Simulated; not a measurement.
Results of a calculation; reference values are marked as such.
Fm, 100 electrons, occupied as [Rn] 5f10.25 7s2 7p1.75 (fractional occupations, a model configuration).

Level of theory: scalar-relativistic Kohn-Sham, r2SCAN, spin-unpolarised, spherical densities, finite nucleus; meta-GGA in the generalised Kohn-Sham scheme; Fermi nuclear charge, rms radius 5.89 fm (estimated from 0.836 A^(1/3) + 0.57 fm) (a radial shooting solver on a logarithmic mesh with Libxc functionals).

Energy parts (eV):
| part | energy |
|---|---|
| total | -944132.64 |
| kinetic | 1153665.51 |
| electron-nucleus | -2428732.13 |
| Hartree | 345891.34 |
| exchange-correlation | -14957.36 |

Orbitals (lengths in bohr, moments of r in powers of bohr):
orbital   occ.  eigenvalue (eV)      <r^2>
1s           2        -142726.1  0.0002050
2s           2        -27631.68   0.003026
2p           6        -22211.08   0.002845
3s           2        -7185.592    0.01941
3p           6        -5705.041    0.02160
3d          10        -4579.152    0.01816
4s           2        -1936.075    0.08797
4p           6        -1452.875     0.1051
4d          10        -1021.658     0.1138
4f          14        -586.2940     0.1078
5s           2        -457.0895     0.3609
5p           6        -302.8823     0.4644
5d          10        -154.5820     0.6230
5f       10.25         -18.5620      1.302
6s           2         -73.6704      1.699
6p           6         -36.2152      2.643
7s           2          -7.8038      12.57
7p        1.75          -2.6561      24.74

The highest occupied level is 7p at -2.656 eV. The electron density at the nucleus is 1.368e+07 e/bohr^3 (large components only). The density falls to 0.001 e/bohr^3 at r = 5.60 bohr.

Run time: the run behind this took 0.25 s on one thread (processor not recorded).
